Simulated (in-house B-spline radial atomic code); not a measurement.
Orbital energies and mean radii along the 7-electron series, configuration [He] 2s2 2p3. The effective charge is n√(-2ε), a non-relativistic measure. Computed with an all-electron radial atomic-structure program (B-spline basis): Dirac-Hartree-Fock, average of the configuration, finite nuclei.

```json
{"ion": "Bi76+", "Z": "83", "energy of 2s1/2 (Eh)": "-890.15", "mean radius of 2s1/2 (bohr)": "0.063981", "energy of 1s1/2 (Eh)": "-3670.85", "mean radius of 1s1/2 (bohr)": "0.015749", "energy of 2p1/2 (Eh)": "-875.9", "mean radius of 2p1/2 (bohr)": "0.052198", "effective charge of 2s1/2": "84.387"}
{"ion": "Po77+", "Z": "84", "energy of 2s1/2 (Eh)": "-916.3", "mean radius of 2s1/2 (bohr)": "0.06292", "energy of 1s1/2 (Eh)": "-3773.1", "mean radius of 1s1/2 (bohr)": "0.015495", "energy of 2p1/2 (Eh)": "-901.74", "mean radius of 2p1/2 (bohr)": "0.051273", "effective charge of 2s1/2": "85.618"}
{"ion": "At78+", "Z": "85", "energy of 2s1/2 (Eh)": "?", "mean radius of 2s1/2 (bohr)": "?", "energy of 1s1/2 (Eh)": "?", "mean radius of 1s1/2 (bohr)": "?", "energy of 2p1/2 (Eh)": "?", "mean radius of 2p1/2 (bohr)": "?", "effective charge of 2s1/2": "?"}
{"ion": "Rn79+", "Z": "86", "energy of 2s1/2 (Eh)": "-970.26", "mean radius of 2s1/2 (bohr)": "0.06086", "energy of 1s1/2 (Eh)": "-3983.46", "mean radius of 1s1/2 (bohr)": "0.015001", "energy of 2p1/2 (Eh)": "-955.07", "mean radius of 2p1/2 (bohr)": "0.049476", "effective charge of 2s1/2": "88.103"}
{"ion": "Fr80+", "Z": "87", "energy of 2s1/2 (Eh)": "?", "mean radius of 2s1/2 (bohr)": "?", "energy of 1s1/2 (Eh)": "?", "mean radius of 1s1/2 (bohr)": "?", "energy of 2p1/2 (Eh)": "?", "mean radius of 2p1/2 (bohr)": "?", "effective charge of 2s1/2": "?"}
{"ion": "Ra81+", "Z": "88", "energy of 2s1/2 (Eh)": "-1026.54", "mean radius of 2s1/2 (bohr)": "0.058877", "energy of 1s1/2 (Eh)": "-4202.06", "mean radius of 1s1/2 (bohr)": "0.014524", "energy of 2p1/2 (Eh)": "-1010.7", "mean radius of 2p1/2 (bohr)": "0.047745", "effective charge of 2s1/2": "90.622"}
```

Task: Fill in the row of At78+.

Result: energy of 2s1/2 (Eh): -943.01; mean radius of 2s1/2 (bohr): 0.061879; energy of 1s1/2 (Eh): -3877.37; mean radius of 1s1/2 (bohr): 0.015245; energy of 2p1/2 (Eh): -928.12; mean radius of 2p1/2 (bohr): 0.050366; effective charge of 2s1/2: 86.857.

Task: Fill in the row of Fr80+.

Result: energy of 2s1/2 (Eh): -998.1; mean radius of 2s1/2 (bohr): 0.059859; energy of 1s1/2 (Eh): -4091.73; mean radius of 1s1/2 (bohr): 0.01476; energy of 2p1/2 (Eh): -982.59; mean radius of 2p1/2 (bohr): 0.048603; effective charge of 2s1/2: 89.358.

Task: How does the screening of 2s1/2 change?

Result: Z less the effective charge goes from -1.39 at Z = 83 to -2.62 at Z = 88; as the effective charge is taken from the energy by the non-relativistic formula, relativistic binding enters this too.

Cost: 6 timed runs behind this took 0.23 to 0.4 s of wall time each (median 0.33 s), on one thread (processor not recorded).
